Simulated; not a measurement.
Dispersion coefficients C6 (hartree bohr^6) between ground-configuration atoms and ions, from the Casimir-Polder integral (3/pi) of alpha_A(iw) alpha_B(iw). All-electron calculation, scalar-relativistic Kohn-Sham, LB94 model potential, spin-polarised, spherical densities, finite nucleus; open shells are filled with parallel spins first (spin-orbit coupling, left out, can overturn this in heavy ions); Fermi nuclear charge, rms radius of each element as measured or else 0.836 A^(1/3) + 0.57 fm. Program: a radial shooting solver on a logarithmic mesh with Libxc functionals. Response by self-consistent Sternheimer equations with the Hartree and adiabatic LDA kernel, the relativistic mass of each level held fixed and spin-orbit coupling left out. For heavy and open-shell atoms this level of theory can miss by tens of per cent.

C6      Au+    Bh+    Mg+   Se2+    Hg+    Rb
Au+   93.25
Bh+   162.5  294.5
Mg+   79.33  157.3  104.9
Se2+  60.87  108.2  54.59  40.33
Hg+   105.6  187.1  95.38  69.48  120.5
Rb    302.0  613.9  454.1  208.0  368.5  2231

Static polarisabilities (bohr^3): Au+ ([Xe] 4f14 5d10) 12.61, Bh+ ([Rn] 5f14 6d4 7s2) 28.06, Mg+ ([Ne] 3s1) 27.13, Se2+ ([Ar] 3d10 4s2 4p2) 8.799, Hg+ ([Xe] 4f14 5d10 6s1) 16.21, Rb ([Kr] 5s1) 189.3. The combination rule 2 Ca Cb / ((alpha_b/alpha_a) Ca + (alpha_a/alpha_b) Cb) gives 567.1 for Bh+-Rb, against 613.9 from the integral.

Timing: 6 timed runs behind this took 0.31 to 2.2 s of wall time each (median 1.2 s), on one thread (processor not recorded).
